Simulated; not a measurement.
The numbers below are computed, except where a source is named.
Sm V, 58 electrons, occupied as [Kr] 4d10 4f4.5 5s2 5p5.5 (fractional occupations, a model configuration). Level of theory: scalar-relativistic Kohn-Sham, PBE, spin-polarised, spherical densities, point nucleus; open shells are filled with parallel spins first (spin-orbit coupling, left out, can overturn this in heavy ions) (a radial shooting solver on a logarithmic mesh with Libxc functionals).

Normalised radial functions P(r) = r R(r), r in bohr:

r,5p up,5p down
0.002206,0.0036,0.0035
0.003371,0.0075,0.0073
0.005192,0.0156,0.0152
0.007934,0.0312,0.0305
0.01222,0.0610,0.0596
0.01882,0.1112,0.1086
0.02876,0.1778,0.1738
0.04431,0.2307,0.2254
0.0677,0.1857,0.1814
0.1043,-0.0402,-0.0393
0.1594,-0.3087,-0.3016
0.2455,-0.1954,-0.1906
0.3751,0.3457,0.3381
0.5777,0.3966,0.3892
0.8828,-0.4209,-0.4084
1.36,-0.9546,-0.9449
2.078,-0.5904,-0.6037
3.201,-0.1267,-0.1365
4.891,-0.0071,-0.0082

5p up: eigenvalue -64.992 eV, 3 radial nodes at r = 0.0984, 0.290, 0.729 bohr, <r> = 1.52 bohr, 90 % of the charge inside 2.19 bohr. 5p down: eigenvalue -62.937 eV, 3 radial nodes at r = 0.0983, 0.290, 0.730 bohr, <r> = 1.55 bohr, 90 % of the charge inside 2.23 bohr.

Cost: the calculation behind this took 0.31 s (wall time) on one thread of Intel Xeon Platinum 8375C. The host was shared, so the time is rough.
